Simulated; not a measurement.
The numbers below are computed, except where a source is named.
Neutral radium inside a hard spherical wall (all orbitals vanish at R), configuration held at [Rn] 7s2 and not refilled when levels cross. Code: a radial shooting solver on a logarithmic mesh with Libxc functionals. Model: scalar-relativistic Kohn-Sham, PBEsol, spin-polarised, spherical densities, point nucleus. Eigenvalues in eV for spin up, with the zero of energy where the potential of the charges vanishes at infinity; a dash marks a level that is unbound or too diffuse for the functional's potential to be trusted. A positive occupied level is held by the wall or, in an anion where self-interaction has pushed it up, behind a barrier. The pressure on the wall is -dE/dV.

[
 {"R (bohr)": "free", "E (hartree)": "-24968.0057", "kinetic (hartree)": "28887.038", "e(5d)": "-69.182", "e(6s)": "-35.029", "e(6p)": "-16.604", "e(7s)": "-3.307", "e(6d, empty)": "-1.327", "e(7p, empty)": "-0.989", "pressure (GPa)": "0"},
 {"R (bohr)": "20", "E (hartree)": "-24968.0057", "kinetic (hartree)": "28887.038", "e(5d)": "-69.182", "e(6s)": "-35.029", "e(6p)": "-16.604", "e(7s)": "-3.307", "e(6d, empty)": "-1.327", "e(7p, empty)": "-0.987", "pressure (GPa)": "< 0.0001"},
 {"R (bohr)": "15", "E (hartree)": "-24968.0057", "kinetic (hartree)": "28887.038", "e(5d)": "-69.175", "e(6s)": "-35.022", "e(6p)": "-16.597", "e(7s)": "-3.302", "e(6d, empty)": "-1.319", "e(7p, empty)": "-0.953", "pressure (GPa)": "0.000546"},
 {"R (bohr)": "10", "E (hartree)": "-24968.0002", "kinetic (hartree)": "28887.084", "e(5d)": "-68.892", "e(6s)": "-34.745", "e(6p)": "-16.330", "e(7s)": "-3.075", "e(6d, empty)": "-1.055", "e(7p, empty)": "-0.361", "pressure (GPa)": "0.114"},
 {"R (bohr)": "7", "E (hartree)": "-24967.9312", "kinetic (hartree)": "28887.450", "e(5d)": "-67.469", "e(6s)": "-33.379", "e(6p)": "-15.047", "e(7s)": "-1.431", "e(6d, empty)": "0.389", "e(7p, empty)": "2.768", "pressure (GPa)": "3.10"},
 {"R (bohr)": "4", "E (hartree)": "-24966.4853", "kinetic (hartree)": "28893.605", "e(5d)": "-57.653", "e(6s)": "-25.134", "e(6p)": "-7.041", "e(7s)": "18.884", "e(6d, empty)": "12.667", "e(7p, empty)": "32.624", "pressure (GPa)": "280"},
 {"R (bohr)": "3.5", "E (hartree)": "-24965.0551", "kinetic (hartree)": "28899.245", "e(5d)": "-51.616", "e(6s)": "-20.217", "e(6p)": "-1.472", "e(7s)": "34.660", "e(6d, empty)": "21.366", "e(7p, empty)": "52.941", "pressure (GPa)": "786"},
 {"R (bohr)": "2", "E (hartree)": "-24930.5099", "kinetic (hartree)": "29016.148", "e(5d)": "8.066", "e(6s)": "56.511", "e(6p)": "96.725", "e(7s)": "275.37", "e(6d, empty)": "156.90", "e(7p, empty)": "329.40", "pressure (GPa)": "46900"}
]

Cost: 8 timed runs behind this needed 0.42 to 0.52 s of wall time each (median 0.47 s), on one thread (processor not recorded).
